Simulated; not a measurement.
`O[SiH](F)[SiH3]` + `O[SiH3]` → `F[SiH]([SiH3])O[SiH3]` + H₂O at 700 K and 1 bar (ligand exchange at the Si–O bond).

Program: an electronic-structure code. Geometries: PBE0-D4/def2-TZVP. ΔE: electronic, gas phase. CCSD(T)/CBS is the MP2 limit (def2-TZVPP, def2-QZVPP) plus CCSD(T) − MP2 in def2-TZVPP, frozen cores. This one scheme is used for every species. One conformer a species, not always the lowest.

```tsv
species	CCSD(T)/CBS energy (Eh)	H − E (kJ/mol)	S (J/(mol·K))
`O[SiH](F)[SiH3]`	-756.23815	208.0	452.3
`O[SiH3]`	-366.69042	144.6	321.7
`F[SiH]([SiH3])O[SiH3]`	-1046.55730	273.9	559.2
H₂O	-76.37941	80.5	218.4
```

H − E and S are ideal-gas, rigid-rotor, harmonic terms from PBE0-D4/def2-TZVP, for one conformer and one mirror image of each species. 1 Eh = 2625.50 kJ/mol, R = 8.31446 J/(mol·K).

By hand: ΔE, ΔH, ΔS and ΔG.

ΔE = (-1046.55730) + (-76.37941) − (-756.23815) − (-366.69042) = -0.00814 Eh = -21.4 kJ/mol. Δ(H − E) = 273.9 + 80.5 − 208.0 − 144.6 = 1.8, so ΔH = -19.6 kJ/mol. ΔS = 559.2 + 218.4 − 452.3 − 321.7 = 3.6 J/(mol·K). ΔG = -19.6 − 700 × (3.6)/1000 = -22.1 kJ/mol.

By hand: the equilibrium constant, and the temperature at which ΔG would vanish if ΔH and ΔS stayed fixed.

log₁₀ K = −ΔG/(RT ln 10) = 1.6. ΔH and −TΔS have one sign here, so there is no such temperature. One of them is within its doubt of zero, so this could turn.

The number of gas molecules stays the same, so ΔS is small and ΔH decides. A doubt of 5 kJ/mol in ΔE shifts log₁₀ K by 0.4 here. Other conformers and mirror images would add mixing entropy, several J/(mol·K) or more a flexible species. Modes under 60 cm⁻¹, often nearly free rotors, make the harmonic entropy too high. These are equilibria of isolated gas molecules and say nothing of rates. Largest T1 diagnostic: 0.013 (customary marks: 0.02 for closed shells, 0.045 for open ones).

Wall times of runs on species here (3 to 12 atoms): CCSD(T)/def2-QZVPP single point, 1.4 s on 2 threads; MP2/def2-QZVPP single point (3 runs), 4.3 to 41 s each on 2 to 4 threads; PBE0-D4/def2-TZVP relaxation (4 runs), 0.8 s to 7.6 min each on 2 to 4 threads; PBE0-D4/def2-TZVP vibrational analysis (4 runs), 0.8 s to 5 min each on 2 to 4 threads. The processor was Arm Neoverse V1 (where recorded). Some hosts were shared, and the program was a development build.
